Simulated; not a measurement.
A geometry optimisation was started from the structure below. [H5Si2]+, multiplicity 1.

```xyz
7

Si     1.2999    -0.1301    -0.0002
Si    -1.1392     0.1459     0.0047
H      2.2587     0.9247    -0.0309
H      2.0744    -1.3948     0.0580
H     -1.5745    -0.3474     1.3062
H     -1.3316     1.5344    -0.2082
H     -1.5877    -0.7327    -1.1296
```
Charge +1, spin multiplicity 1.

Q: What does the optimisation end at, by CAM-B3LYP/def2-TZVP, unrestricted?

A: After 18 energy evaluations the energy has fallen by 2.73 kcal/mol and the intended bonds are there. The end point (C1): minimum.

Final geometry:
```xyz
7

Si     1.2546    -0.1269    -0.0061
Si    -1.0967     0.1269    -0.0374
H      2.2038     0.9648     0.2700
H      1.9369    -1.4177    -0.1973
H     -1.4005    -0.2250     1.3632
H     -1.3316     1.5369    -0.3727
H     -1.5666    -0.8591    -1.0197
```

No other multiplicity that converged ends lower. At the end point <S²> = 0.00. Bonds are judged by distance (1.2 times the sum of covalent radii, 1.32 for bridging hydrogen, 1.5 where pieces are held stiffly; atoms across a flat four-ring of two O, N, S or halogen bridges, and doubly bridged s-block atoms, are not joined).
